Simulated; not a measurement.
`C[Si@@H]1[SiH2][Si@@H]1Cl` + `CC(N)=S` → `CNC(C)=S` + `Cl[SiH]1[SiH2][SiH2]1`  (substitution at a C–Si bond)

Isolated molecules relaxed with PBE0-D4/def2-TZVP; ΔE leaves out vibrations. CCSD(T)/CBS is the MP2 limit (def2-TZVPP, def2-QZVPP) plus CCSD(T) − MP2 in def2-TZVPP, frozen cores. DFT in def2-TZVPP. B3LYP here is the variant with VWN-RPA as its local correlation; programs differ in this. Each species was taken in one conformer, which may not be the lowest.

```tsv
level	ΔE (kJ/mol)
r2SCAN-D4	68.0
B3LYP	64.1
MP2/def2-QZVPP	69.8
SCS-MP2/def2-QZVPP	66.2
```

Problem. What does CCSD(T)/CBS give? (An estimate is asked.)

Solution. The calculation gave: +66.8 kJ/mol. The listed levels differ from it by 1.2, -2.7, 3.0, -0.6 kJ/mol.

Largest T1 diagnostic among the species: 0.016.

CCSD(T)/CBS has its own doubt, a few kJ/mol and more with outer-core shells, so smaller differences from it don't rank the levels.

Wall times of runs on species here: CCSD(T)/def2-TZVPP single point (4 runs), 66 s to 4.2 min each. They ran on 2 to 4 threads of Arm Neoverse V1 or Arm Neoverse V2. Shared hosts; development build.
